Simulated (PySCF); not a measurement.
Al(H)3(HNMe2) (C₂H₁₀AlN), SMILES CNC.[AlH3] (of its parts, which are bonded in the computed structure), neutral, multiplicity 1. Geometry optimised at PBE0-D3(BJ)/def2-SVP. The structure was generated by enumeration; whether it is a known compound was not checked.

Calculation: PySCF 2.14.0 with PBE0-D3(BJ)/def2-SVP.

Harmonic wavenumbers (cm⁻¹): 109, 207, 207, 227, 272, 366, 455, 520, 553, 758, 766, 773, 953, 1016, 1036, 1090, 1180, 1241, 1266, 1421, 1434, 1451, 1467, 1480, 1483, 1485, 1846, 1846, 1864, 3051, 3053, 3153, 3156, 3188, 3188, 3525. Rotational constants (GHz): 7.664, 3.837, 2.883; symmetry number 1.

Work out the zero-point energy and the ideal-gas rigid-rotor harmonic-oscillator thermochemistry at 298.15 K and 1 atm.

ZPE = ½ Σ hcν = ½ × 51086 cm⁻¹ = 73.03 kcal/mol. H − E(el) = 78.09 kcal/mol. Entropy in cal/(mol K): translation 38.86, rotation 25.74, vibration 15.21, total 79.82. G − E(el) = 54.29 kcal/mol. Cp = 27.09 cal/(mol K). Modes under 150 cm⁻¹ make the vibrational entropy uncertain.
